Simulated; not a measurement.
Results of a calculation; reference values are marked as such.
Task: The uranium ion U1.875+, configuration [Xe] 4f14 5d10 5f3 6s(up 1, down 0.125) 6p6 7s2 (fractional occupations, a model configuration). Code: a radial shooting solver on a logarithmic mesh with Libxc functionals. Model: scalar-relativistic Kohn-Sham, PBE, spin-polarised, spherical densities, finite nucleus; open shells are filled with parallel spins first (spin-orbit coupling, left out, can overturn this in heavy ions); Fermi nuclear charge, rms radius 5.8571 fm. Some entries of the table are withheld. Estimate them.

orbital,occ.,eigenvalue (eV),r(max) (bohr),<r> (bohr)
1s up,1,-115938.8,0.008131,0.01366
1s down,1,-115938.7,0.008131,0.01366
2s up,1,-21696.11,0.04832,0.05733
2s down,1,-21696.07,0.04832,0.05733
2p up,3,-18042.57,0.04127,0.05340
2p down,3,-18042.53,0.04127,0.05340
3s up,1,-5492.555,0.1367,0.1479
3s down,1,-5492.238,0.1367,0.1479
3p up,3,-4477.602,0.1395,0.1521
3p down,3,-4477.274,0.1395,0.1521
3d up,5,-3593.507,0.1140,0.1383
3d down,5,-3593.247,0.1140,0.1383
4s up,1,-1413.691,0.3045,0.3203
4s down,1,-1413.449,0.3045,0.3203
4p up,3,-1081.895,0.3254,0.3449
4p down,3,-1081.678,0.3254,0.3449
4d up,5,-746.8454,0.3285,0.3580
4d down,5,-746.6076,0.3285,0.3580
4f up,7,-391.7463,0.2855,0.3546
4f down,7,-391.4051,0.2855,0.3545
5s up,1,-328.9352,0.6336,0.6678
5s down,1,-327.8721,0.6331,0.6668
5p up,3,-226.5632,0.7040,0.7520
5p down,3,-225.1372,0.7032,0.7501
5d up,5,-118.4777,0.7971,0.8835
5d down,5,-116.5484,0.7949,0.8799
6s up,1,-66.6478,1.343,1.451
6s down,0.125,-64.0621,1.345,1.461
6p up,3,-41.0356,(1),(2)
6p down,3,-39.0084,(3),(4)
5f up,3,-22.0591,1.053,1.366
5f down,0,-19.7477,1.046,1.393
7s up,1,-16.4603,3.073,3.348
7s down,1,-16.0707,3.124,3.402

Result: 
(1) 6p up r(max) (bohr): 1.587
(2) 6p up <r> (bohr): 1.753
(3) 6p down r(max) (bohr): 1.600
(4) 6p down <r> (bohr): 1.781

Cost: the calculation behind this took 0.43 s on one thread (processor not recorded).
